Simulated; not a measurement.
The gradient vanishes at this geometry of H5OSi2 (point group Cs).

```xyz
8

Si     1.7856    -0.0772     0.0000
O      0.2256    -0.5020     0.0000
Si    -1.4031     0.0007     0.0000
H      2.7582    -1.1745     0.0000
H      2.1669     1.3423     0.0000
H     -2.8691     0.4401     0.0000
H     -1.7486    -1.4617     0.0000
H     -0.9155     1.4323     0.0000
```
Charge 0, spin multiplicity 2.

**Question.** A frequency calculation with PBE0/def2-TZVP, unrestricted follows. What does it show?

**Answer.** Saddle of order 2, 963i, 785i cm⁻¹. Harmonic wavenumbers (cm⁻¹): 963i, 785i, 99, 149, 229, 504 (the lowest ones). The lowest imaginary mode moves mainly H6, H8, H7. Stepping along it and relaxing lowers the energy by 310.9 kJ/mol: the bonds are kept (that point against this one: O–Si 1.64 against 1.62/1.70 Å; sorted bond angles differing by up to 69°, as the square-planar silicon of the SiH3 group becomes tetrahedral), and the point group is then C1 (minimum). At the final point <S²> = 0.75.
